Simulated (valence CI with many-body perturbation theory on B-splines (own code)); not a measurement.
## Which ion has this spectrum?

A relativistic CI+MBPT calculation for an atom or ion with 103 electrons gives these levels (cm⁻¹):

```tsv
J	Parity	E	g
3/2	even	0.0	0.80
5/2	even	6619	1.20
3/2	even	13747	0.43
5/2	even	15748	1.03
1/2	odd	19284	0.65
7/2	even	19307	1.23
1/2	even	22386	2.54
9/2	even	22903	1.31
5/2	even	24639	1.29
3/2	even	25230	1.65
5/2	even	27496	1.09
3/2	even	27853	1.01
3/2	odd	28797	0.51
7/2	even	29951	0.96
```

The energies are calculated, with errors of perhaps 400 cm⁻¹, more in some levels.

Q: Which is it?
A. Lr
B. Rf+
C. Db2+
D. Bh4+

A: B. Rf+, ground level 6d.7s2 2D_3/2.

Timing: the calculation behind this took 3.7 min on one thread of Intel Xeon at 2.3 GHz. The host was shared with other jobs.
